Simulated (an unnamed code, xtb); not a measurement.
## Ranking isomers of C3H11BSSi

6 gas-phase structures of C3H11BSSi, from a drawn sample of its isomers (lower ones may exist). Each was relaxed with GFN2-xTB; where two conformers were screened, the lower at r2SCAN-D4/def2-SVP is listed:

A. a singlet given by its coordinates
B. `C[SiH2]CBSC`, a singlet
C. `C[S@+]1[BH2-]C[SiH2]C1`, a singlet
D. `CCB[SiH2]SC`, a singlet
E. `CCSBC[SiH3]`, a singlet
F. `CCBCS[SiH3]`, a singlet

A (Å):

```yaml
atoms:
  - { symbol: C, position_ang: [-0.9630, -0.0570, 0.8476] }
  - { symbol: C, position_ang: [0.4711, -0.4113, 0.4429] }
  - { symbol: C, position_ang: [2.0393, 0.1424, -1.7387] }
  - { symbol: B, position_ang: [0.7099, -0.4002, -1.1339] }
  - { symbol: S, position_ang: [0.8886, 1.5806, -1.8553] }
  - { symbol: Si, position_ang: [-0.1002, 1.3000, -3.7664] }
  - { symbol: H, position_ang: [-1.0907, -0.1084, 1.9281] }
  - { symbol: H, position_ang: [-1.2071, 0.9536, 0.5233] }
  - { symbol: H, position_ang: [-1.6700, -0.7434, 0.3858] }
  - { symbol: H, position_ang: [0.6944, -1.4133, 0.8225] }
  - { symbol: H, position_ang: [1.1527, 0.2702, 0.9589] }
  - { symbol: H, position_ang: [-0.0331, -0.9790, -1.8447] }
  - { symbol: H, position_ang: [2.8570, 0.4382, -1.0903] }
  - { symbol: H, position_ang: [2.4052, -0.1309, -2.7225] }
  - { symbol: H, position_ang: [-0.1330, 2.6470, -4.3181] }
  - { symbol: H, position_ang: [0.7386, 0.3975, -4.5445] }
  - { symbol: H, position_ang: [-1.4333, 0.7650, -3.5281] }
```

Close contacts (Å): C1–C2 1.53, C2–B4 1.59, C3–B4 1.56, C3–S5 1.85, B4–S5 2.12, S5–Si6 2.17, C1–H7 1.09, C1–H8 1.09, C1–H9 1.09, C2–H10 1.09, C2–H11 1.09, C3–H13 1.08, C3–H14 1.08, B4–H12 1.18, Si6–H15 1.46, Si6–H16 1.46, Si6–H17 1.46.

Q: Estimate their order in r2SCAN-D4/def2-SVP energy at these geometries, lowest first.

A: Calculated order at r2SCAN-D4/def2-SVP: B (0.0), E (35.8), A (91.7), C (100.4), F (115.1), D (136.8) kJ/mol.

Energies above the lowest of each column, in kJ/mol; the last columns are at PBE-D3(BJ)/def2-SVP geometries and were run for some of them only (a dash: not run or not comparable):

| structure | GFN2-xTB | HF/STO-3G | r2SCAN-D4/def2-SVP | PBE-D3(BJ)/def2-SVP | CCSD(T)/def2-SVP + ΔMP2/def2-TZVPP |
| --- | --- | --- | --- | --- | --- |
| B | 24.3 | 0.0 | 0.0 | 0.0 | 0.0 |
| E | 0.0 | 43.1 | 35.8 | 33.9 | 37.7 |
| A | 5.8 | 98.5 | 91.7 | 81.3 | 82.4 |
| C | 73.1 | 55.1 | 100.4 | – | – |
| F | 18.6 | 132.5 | 115.1 | – | – |
| D | 55.8 | 156.2 | 136.8 | – | – |

CCSD(T)/def2-SVP + ΔMP2/def2-TZVPP puts B lowest of those it was run on; GFN2-xTB picks E. Flexible structures stand in one conformer each, not always the lowest. Frequencies (GFN2-xTB) were run for A, B, E alone. ΔMP2 is the change of the MP2 energy from the smaller to the larger basis.

Over these structures GFN2-xTB departs from r2SCAN-D4/def2-SVP by 37.4 kJ/mol on average once a common shift is removed. The r2SCAN-D4/def2-SVP energy: about 2.3 s on a shared host (unnamed code).

Hardware used for the timed runs behind this: 4 threads of Arm Neoverse V1. The machines were shared, and the unnamed code was a development build.
